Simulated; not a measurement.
Consider the substitution at a C–O bond: `OC(F)O[SiH2]F` + `C[SeH]` → `C[Se]C(O)F` + `O[SiH2]F`.

Computed with an electronic-structure code on PBE0-D4/def2-TZVP structures; ΔE is electronic, products minus reactants. CBS: MP2 limit from def2 TZ/QZ plus the TZ coupled-cluster correction, frozen cores. Functionals use def2-TZVPP. For Se outer-core shells are correlated without core-valence functions, which leaves a few kJ/mol of doubt a bond. Scalar relativity is left out up to krypton. Each species was taken in one conformer, which may not be the lowest.

Question: Is it downhill or uphill in electronic energy at CCSD(T)/CBS, and by how much? (Best estimate.)

Answer: The calculation gave: Uphill: ΔE = +3.4 kcal/mol.

Question: What do these levels give: PBE-D4, HF/def2-TZVPP, CCSD/def2-TZVPP, MP2/def2-QZVPP, MP2/CBS(def2), CCSD/CBS(def2)? (Best estimate.)

Answer: Computed: PBE-D4 3.0, HF/def2-TZVPP 10.4, CCSD/def2-TZVPP 5.5, MP2/def2-QZVPP 2.2, MP2/CBS(def2) 1.7, CCSD/CBS(def2) 4.2 kcal/mol.

Largest T1 diagnostic among the species: 0.012.

From PBE to PBE0 (25 % exact exchange), in def2-TZVPP and without D4, ΔE moves by +1.6 kcal/mol. In def2-TZVPP, CCSD(T) changes the Hartree–Fock value by −5.6 kcal/mol (the triples alone add −0.7 kcal/mol) and MP2 changes it by −7.3 kcal/mol.

Wall-clock times of runs on species here (6 to 10 atoms): PBE-D4/def2-TZVPP single point (4 runs), 1.5 to 3.2 s each; CCSD(T)/def2-TZVPP single point (4 runs), 16 s to 4.8 min each. They ran on 2 to 4 threads of Arm Neoverse V2 or Intel Xeon Platinum 8488C (where recorded). Some hosts were shared, so the times are rough. The program was a development build.
